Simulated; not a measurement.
Computed with an electronic-structure code on PBE0-D4/def2-TZVP structures; ΔE is electronic, products minus reactants. CCSD(T)/CBS is the MP2 limit (def2-TZVPP, def2-QZVPP) plus CCSD(T) − MP2 in def2-TZVPP, frozen cores. DFT in def2-TZVPP. One conformer a species, not always the lowest.

`C[B](F)[AlH2]` + `C#CSCN` → `C#CB(C)F` + `NC[S][AlH2]`  (formal exchange of groups at a B–Al bond)

| level | ΔE (kJ/mol) |
| --- | --- |
| PBE-D4 | -196.6 |
| MP2/def2-SVP | -228.1 |
| CCSD(T)/def2-SVP | -221.7 |
| MP2/CBS(def2) | -226.6 |

What does CCSD(T)/CBS give? (Estimate.)

Computed: -222.1 kJ/mol. The listed levels differ from it by 25.5, -6.0, 0.4, -4.5 kJ/mol.

Largest T1 diagnostic among the species: 0.013.

From BLYP to BHLYP (50 % exact exchange), in def2-TZVPP and without D4, ΔE moves by −19.1 kJ/mol. Leaving LDA and LC-ωPBE aside and taking each functional with its dispersion term where it has one, the values, not all of them listed here, spread over 28.9 kJ/mol, from B97M-V to revPBE-D4. In def2-TZVPP, CCSD(T) changes the Hartree–Fock value by +14.0 kJ/mol (the triples alone add +2.8 kJ/mol) and MP2 changes it by +9.6 kJ/mol.

CCSD(T)/CBS has its own doubt, a few kJ/mol and more with outer-core shells, so smaller differences from it don't rank the levels.

Wall-clock times of runs on species here (9 to 10 atoms): revPBE-D4/def2-TZVPP single point (4 runs), 1.3 to 3.2 s each; PBE0-D4/def2-TZVP vibrational analysis (4 runs), 77 s to 3.1 min each. They ran on 2 to 4 threads of Arm Neoverse V1 or Intel Xeon 6975P-C (where recorded). Some hosts were shared, so the times are rough. The program was a development build.
